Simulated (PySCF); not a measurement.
H3Ga, singlet, geometry from GFN2-xTB (such geometries of metal compounds can be far from the true shape); PBE0/6-31G*, COSMO(methanol) run with PySCF.

The PySCF input:
```python
from pyscf import gto, scf, dft, solvent

mol = gto.M(
    atom='''
Ga    0.000000   -0.000000    0.000000
H     0.646902   -0.418078    1.364148
H    -0.337087    1.504294   -0.278643
H    -0.309814   -1.086216   -1.085505
''',
    basis='6-31g*',
    charge=0,
    spin=0,
    verbose=3,
)

mf = dft.RKS(mol)
mf.xc = 'pbe0'
mf = mf.PCM()
mf.with_solvent.method = 'COSMO'
mf.with_solvent.eps = 32.613
mf.kernel()
mf.analyze()
```

The log (banner, timings and long lists left out; the charges that `analyze()` prints under the Mulliken heading are taken on meta-Löwdin orthogonalised orbitals and differ from plain Mulliken charges):

```
WARN: PCM is an experimental feature. It is still in testing.
Features and APIs may be changed in the future.

converged SCF energy = -1926.07995491448
**** MO energy ****
MO #1   energy= -372.906225671108  occ= 2
MO #2   energy= -46.0843563152243  occ= 2
MO #3   energy= -40.8021069441215  occ= 2
MO #4   energy= -40.7981170031754  occ= 2
MO #5   energy= -40.7981168281211  occ= 2
MO #6   energy= -5.58692459787534  occ= 2
MO #7   energy= -3.85909418164056  occ= 2
MO #8   energy= -3.8480591034589   occ= 2
MO #9   energy= -3.8480585035314   occ= 2
MO #10  energy= -0.864725955373824 occ= 2
MO #11  energy= -0.859339910229804 occ= 2
MO #12  energy= -0.859339328912173 occ= 2
MO #13  energy= -0.85464624868072  occ= 2
MO #14  energy= -0.854645977672837 occ= 2
MO #15  energy= -0.466690235608902 occ= 2
MO #16  energy= -0.314977214256611 occ= 2
MO #17  energy= -0.314968665532448 occ= 2
MO #18  energy= -0.0541088512932562 occ= 0
MO #19  energy= 0.0700687895432339 occ= 0
MO #20  energy= 0.0839623901718389 occ= 0
MO #21  energy= 0.0839698735832532 occ= 0
MO #22  energy= 0.0929843284258434 occ= 0
MO #23  energy= 0.165019219648536  occ= 0
MO #24  energy= 0.178016461057785  occ= 0
MO #25  energy= 0.178017032470044  occ= 0
 ** Mulliken atomic charges  **
charge of    0Ga =      0.17650
charge of    1H =     -0.05884
charge of    2H =     -0.05881
charge of    3H =     -0.05885
Dipole moment(X, Y, Z, Debye): -0.00033,  0.00045, -0.00001
```
